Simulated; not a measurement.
Computed with an electronic-structure code on PBE0-D4/def2-TZVP structures; ΔE is electronic, products minus reactants. CCSD(T)/CBS is the MP2 limit (def2-TZVPP, def2-QZVPP) plus CCSD(T) − MP2 in def2-TZVPP, frozen cores. DFT in def2-TZVPP. B3LYP here is the variant with VWN-RPA as its local correlation; programs differ in this. Each species was taken in one conformer, which may not be the lowest.

Reaction (formal exchange of groups at a B–C bond): `BCBC` + `C=NC(N)(F)F` → `C=NBC` + `BCC(N)(F)F`

(1) Is it downhill or uphill in electronic energy at CCSD(T)/CBS, and by how much? (Estimate.)

(2) What do these levels give: B2PLYP, PBE, B3LYP, SCS-MP2/def2-TZVPP, CCSD/def2-TZVPP, HF/def2-QZVPP? (An estimate is asked.)

Largest T1 diagnostic among the species: 0.014.

## Answers

(1) Computed: Downhill: ΔE = -0.76 eV.

(2) The program gave: B2PLYP -0.81, PBE -0.84, B3LYP -0.87, SCS-MP2/def2-TZVPP -0.74, CCSD/def2-TZVPP -0.74, HF/def2-QZVPP -0.72 eV.

From PBE to PBE0 (25 % exact exchange), in def2-TZVPP and without D4, ΔE moves by +0.05 eV.

Wall-clock times of runs on species here (10 to 12 atoms): PBE0-D4/def2-TZVPP single point (4 runs), 1.4 to 4 s each; CCSD(T)/def2-TZVPP single point (4 runs), 22 s to 8.6 min each. They ran on 2 to 4 threads of various AMD EPYC, Arm Neoverse and Intel Xeon processors. The hosts were shared with other jobs. The program was a development build.
